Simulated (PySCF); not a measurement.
**[Dy(HCOO)]2+ at several levels of theory**

Computed with PySCF 2.14.0 (density fitting, no spin-orbit coupling) at the geometry relaxed with BP86:

```xyz
5
[Dy(HCOO)]2+ (singlet in the valence; each metal's 4f electrons, 9 of them, lie in its core potential, out of spins and levels)
Dy    0.0000    0.0000   -0.2617
O     1.1004    0.0000    1.5669
O    -1.1004    0.0000    1.5669
C     0.0000    0.0000    2.2612
H     0.0000    0.0000    3.3782
```

```tsv
level	basis	state	HOMO (eV)	gap (eV)	charge on Dy1 (e)	population of f-type functions on Dy1 (polarisation alone where 4f lies in the core)	dipole about the centre of mass (D)	largest force component (eV/Å)
BP86	Dy lcecp-1-SVP with ECP55, O def2-SVP, C def2-SVP, H def2-SVP	singlet	-18.98	4.40	1.83	0.05	2.05	0.01
HF	the same	singlet	-23.95	13.11	2.18	0.05	3.63	2.67
r2SCAN	the same	singlet	-19.12	5.03	1.92	0.05	2.46	0.70
revPBE	the same	singlet	-18.82	4.16	1.83	0.05	2.05	0.18
BP86	Dy lcecp-1-TZVP with ECP55, O def2-TZVP, C def2-TZVP, H def2-TZVP	singlet	-18.86	4.43	2.00	0.05	2.00	0.43
```

In the lcecp rows the 4f levels are missing from HOMO and gap, and the state counts the valence alone.

Charges are Mulliken's, which hang on the basis. The relaxation used the grid (50, 194), these runs (75, 302) or, all-electron (x2c bases, spin-free X2C Hamiltonian), (99, 590).

Q: What does M06-L with Dy lcecp-1-SVP with ECP55, O def2-SVP, C def2-SVP, H def2-SVP give here?

A: state singlet, HOMO (eV) -18.97, gap (eV) 4.99, charge on Dy1 (e) 2.00, population of f-type functions on Dy1 (polarisation alone where 4f lies in the core) 0.05, dipole about the centre of mass (D) 2.74, largest force component (eV/Å) 0.84. Time: 4.7 s on 2 threads of Arm Neoverse V1, on a shared host, from an already converged density.

In the first row's basis the gap widens with exact exchange: 4.2 to 5.0 eV for revPBE, BP86, M06-L, r2SCAN (none); 13.1 eV for Hartree–Fock (rising or full at long range).

An lcecp potential fixes the number of 4f electrons, so in runs with it no electron can move into or out of that shell.
